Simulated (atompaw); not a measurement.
## cadmium (Cd): PAW (atompaw) pseudisation with PBEsol, scalar-relativistic reference atom.

| Quantity | Value |
| --- | --- |
| Element | cadmium |
| Generator | atompaw 4.2.0.5 |
| Type | PAW |
| Functional | PBEsol |
| Relativity | scalar-relativistic |
| Frozen core | [Kr] |
| Valence charge | 12 |
| Reference configuration | 4d10 5s2 5p0 |
| Partial waves | 5s (bound): rc 2.65 bohr; 5s channel at 1.2 Ry: rc 2.65 bohr; 5p (bound, empty): rc 1.20 bohr; 5p channel at 0.4 Ry: rc 2.65 bohr; 4d (bound): rc 2.65 bohr; 4d channel at -0.25 Ry: rc 1.55 bohr |
| Local potential | bessel scheme, radius 1.90 bohr |
| Core correction | smooth core density matched at 2.30 bohr |
| Augmentation charge | gaussian compensation charge, radius 2.50 bohr; PAW radius 2.65 bohr; waves and projectors: custom polynom2 7 10 vanderbiltortho |

Problem. Does the generator finish with these settings?

Solution. No. atompaw 4.2.0.5 stopped with "atompaw: The overlap operator has at least one negative eigenvalue!": the overlap operator built from these waves and projectors is not positive definite.

The atompaw run behind this lasted 4.2 s of wall time on one thread (processor not recorded).
